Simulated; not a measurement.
Reactions of `[Cl][GeH]([Cl])[GeH3]`.

Isolated molecules relaxed with PBE0-D4/def2-TZVP; ΔE leaves out vibrations. CCSD(T)/CBS is the MP2 limit (def2-TZVPP, def2-QZVPP) plus CCSD(T) − MP2 in def2-TZVPP, frozen cores. This one scheme is used for every species, atoms too. Functionals use def2-TZVPP. Open shells (•) are unrestricted, without spin–orbit coupling. Spin–orbit coupling would lower the free atoms: a little for Cl. For Br, Ge, Se outer-core shells are correlated without core-valence functions, so the limit isn't a true one: a few kJ/mol of doubt a bond, and 10 to 20 or more in all where bonds break to atoms. Scalar relativity is left out up to krypton. Each species was taken in one conformer, which may not be the lowest.

```json
{"reaction": "`[Cl][GeH]([Cl])[GeH3]` + `N=C=O` → `O=C=[N][GeH]([Cl])[Cl]` + GeH₄", "CCSD(T)/CBS(def2) (kJ/mol)": "-11"}
{"reaction": "`[Cl][GeH]([Cl])[GeH3]` → `[Cl][GeH3]` + `[Cl][GeH]`", "CCSD(T)/CBS(def2) (kJ/mol)": "?"}
{"reaction": "`[Cl][GeH]([Cl])[GeH3]` + HBr → `[Cl][GeH]([Cl])[Br]` + GeH₄", "CCSD(T)/CBS(def2) (kJ/mol)": "?"}
{"reaction": "`[Cl][GeH]([Cl])[GeH3]` + H₂Se → `[Cl][GeH]([Cl])[SeH]` + GeH₄", "CCSD(T)/CBS(def2) (kJ/mol)": "-24"}
{"reaction": "`[Cl][GeH]([Cl])[GeH3]` + `ClC[SiH2]Cl` → `Cl[CH2][GeH]([Cl])[Cl]` + `Cl[SiH2][GeH3]`", "CCSD(T)/CBS(def2) (kJ/mol)": "33"}
{"reaction": "`[Cl][GeH]([Cl])[GeH3]` → Cl• + `[Cl][GeH][GeH3]`•", "CCSD(T)/CBS(def2) (kJ/mol)": "412"}
{"reaction": "`[Cl][GeH]([Cl])[GeH3]` + `C#[C][GeH2][F]` → `[F][GeH]([Cl])[GeH3]` + `C#[C][GeH2][Cl]`", "CCSD(T)/CBS(def2) (kJ/mol)": "1"}
{"reaction": "`[Cl][GeH]([Cl])[GeH3]` → `[Cl][GeH2][Cl]` + `[GeH2]`", "CCSD(T)/CBS(def2) (kJ/mol)": "?"}
{"reaction": "`[Cl][GeH]([Cl])[GeH3]` + H₂ → `[Cl][GeH2][GeH3]` + HCl", "CCSD(T)/CBS(def2) (kJ/mol)": "56"}
{"reaction": "`[Cl][GeH]([Cl])[GeH3]` + `S[SiH2]Cl` → `Cl[SiH2][S][GeH3]` + `[Cl][GeH2][Cl]`", "CCSD(T)/CBS(def2) (kJ/mol)": "-11"}
```

**Question.** Fill in the missing values. (An estimate is asked.)

**Answer.** The program gave: `[Cl][GeH]([Cl])[GeH3]` → `[Cl][GeH3]` + `[Cl][GeH]`: +151.6 kJ/mol; `[Cl][GeH]([Cl])[GeH3]` + HBr → `[Cl][GeH]([Cl])[Br]` + GeH₄: -40.1 kJ/mol; `[Cl][GeH]([Cl])[GeH3]` → `[Cl][GeH2][Cl]` + `[GeH2]`: +206.6 kJ/mol.

Largest T1 diagnostic: 0.018, for `N=C=O`.

Wall-clock times of runs on species here (2 to 9 atoms): PBE0-D4/def2-TZVPP single point (24 runs), 0.05 to 7.5 s each; CCSD(T)/def2-QZVPP single point (8 runs), 0.15 to 33 s each; PBE0-D4/def2-TZVP relaxation (24 runs), 0.15 to 62 s each; MP2/def2-QZVPP single point (16 runs), 6 to 39 s each; CCSD(T)/def2-TZVPP single point (24 runs), 0.1 s to 5.5 min each; PBE0-D4/def2-TZVP vibrational analysis (24 runs), 0.15 s to 4 min each. They ran on 2 to 4 threads of various AMD EPYC, Arm Neoverse and Intel Xeon processors (where recorded). Some hosts were shared with other jobs. The program was a development build.
